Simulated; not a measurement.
**Vertical ionisation from total energies**

System: diboron tetrachloride (B2Cl4), singlet, at a GFN2-xTB geometry. Level: PBE0/3-21G. Sums are taken with unrounded values, so a last digit can differ.

Total energies at one geometry, open shells unrestricted:

```tsv
state	E (Eh)
charge +0, multiplicity 1	-1880.81391
charge +1, multiplicity 2	-1880.41292
charge +0, multiplicity 3	-1880.64726
```

Task: Work out the vertical ionisation energy, the singlet-triplet gap.

Result: IP = E(+1) - E(0) = 0.40099 Eh × 27.2114 eV/Eh = 10.91 eV. The triplet lies 0.16666 Eh = 4.53 eV above the singlet. All are values of this method in this basis, for the states on which the SCF converged; none is measured.
